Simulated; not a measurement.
U, 92 electrons, occupied as [Rn] 5f3 6d1 7s2.

All-electron calculation, scalar-relativistic Kohn-Sham, PBE, spin-polarised, spherical densities, point nucleus; open shells are filled with parallel spins first (spin-orbit coupling, left out, can overturn this in heavy ions). Program: a radial shooting solver on a logarithmic mesh with Libxc functionals.

Energy parts (hartree):
part                       energy
total                 -27979.1190
kinetic                32951.6117
electron-nucleus      -70871.0558
Hartree                10412.2357
exchange-correlation    -471.9106

Orbitals (lengths in bohr, moments of r in powers of bohr; <r^-3> diverges for s and p1/2; r(max) is where P^2 peaks; r(90%) holds 90 % of the orbital's charge):
| orbital | occ. | eigenvalue (hartree) | <r^2> | r(max) | <r^-3> | r(90%) |
|---|---|---|---|---|---|---|
| 1s up | 1 | -4266.988 | 0.0002612 | 0.008112 | - | 0.0253 |
| 1s down | 1 | -4266.988 | 0.0002612 | 0.008112 | - | 0.0253 |
| 2s up | 1 | -797.8026 | 0.003904 | 0.04826 | - | 0.0895 |
| 2s down | 1 | -797.8021 | 0.003904 | 0.04826 | - | 0.0895 |
| 2p up | 3 | -662.3078 | 0.003497 | 0.04127 | 47540 | 0.0874 |
| 2p down | 3 | -662.3073 | 0.003497 | 0.04127 | 47540 | 0.0874 |
| 3s up | 1 | -201.4277 | 0.02501 | 0.1366 | - | 0.217 |
| 3s down | 1 | -201.4183 | 0.02501 | 0.1366 | - | 0.217 |
| 3p up | 3 | -163.8364 | 0.02686 | 0.1395 | 11530 | 0.228 |
| 3p down | 3 | -163.8266 | 0.02685 | 0.1395 | 11530 | 0.228 |
| 3d up | 5 | -131.3481 | 0.02237 | 0.1140 | 1280 | 0.214 |
| 3d down | 5 | -131.3404 | 0.02236 | 0.1140 | 1281 | 0.214 |
| 4s up | 1 | -51.32759 | 0.1155 | 0.3043 | - | 0.458 |
| 4s down | 1 | -51.32112 | 0.1156 | 0.3043 | - | 0.458 |
| 4p up | 3 | -39.05489 | 0.1350 | 0.3254 | 3031 | 0.498 |
| 4p down | 3 | -39.04953 | 0.1350 | 0.3254 | 3030 | 0.498 |
| 4d up | 5 | -26.74287 | 0.1475 | 0.3285 | 306.6 | 0.529 |
| 4d down | 5 | -26.73701 | 0.1474 | 0.3285 | 306.6 | 0.529 |
| 4f up | 7 | -13.69431 | 0.1473 | 0.2855 | 68.44 | 0.550 |
| 4f down | 7 | -13.68504 | 0.1472 | 0.2856 | 68.43 | 0.549 |
| 5s up | 1 | -11.40945 | 0.4975 | 0.6331 | - | 0.941 |
| 5s down | 1 | -11.37714 | 0.4962 | 0.6327 | - | 0.940 |
| 5p up | 3 | -7.62714 | 0.6343 | 0.7041 | 713.1 | 1.07 |
| 5p down | 3 | -7.58357 | 0.6321 | 0.7033 | 717.0 | 1.07 |
| 5d up | 5 | -3.65567 | 0.8878 | 0.7971 | 58.57 | 1.29 |
| 5d down | 5 | -3.59952 | 0.8837 | 0.7955 | 59.04 | 1.28 |
| 5f up | 3 | -0.14605 | 2.789 | 1.063 | 5.422 | 2.44 |
| 5f down | 0 | -0.08226 | 3.026 | 1.060 | 5.335 | 2.54 |
| 6s up | 1 | -1.78353 | 2.413 | 1.348 | - | 2.09 |
| 6s down | 1 | -1.71589 | 2.425 | 1.349 | - | 2.09 |
| 6p up | 3 | -0.87593 | 3.713 | 1.612 | 115.0 | 2.62 |
| 6p down | 3 | -0.81632 | 3.769 | 1.616 | 112.7 | 2.64 |
| 6d up | 1 | -0.09852 | 12.21 | 2.384 | 3.805 | 5.05 |
| 6d down | 0 | -0.06424 | 14.82 | 2.460 | 3.201 | 5.64 |
| 7s up | 1 | -0.16436 | 18.12 | 3.444 | - | 5.85 |
| 7s down | 1 | -0.14094 | 19.72 | 3.549 | - | 6.14 |

The highest occupied level is 6d up at -2.681 eV. Summed over all electrons, <r^2> = 104.4 bohr^2, which gives a Langevin (diamagnetic) susceptibility term of -82.7 x 10^-6 cm^3/mol.

Time and hardware: the run behind this took 0.29 s (wall time) on one thread (processor not recorded).
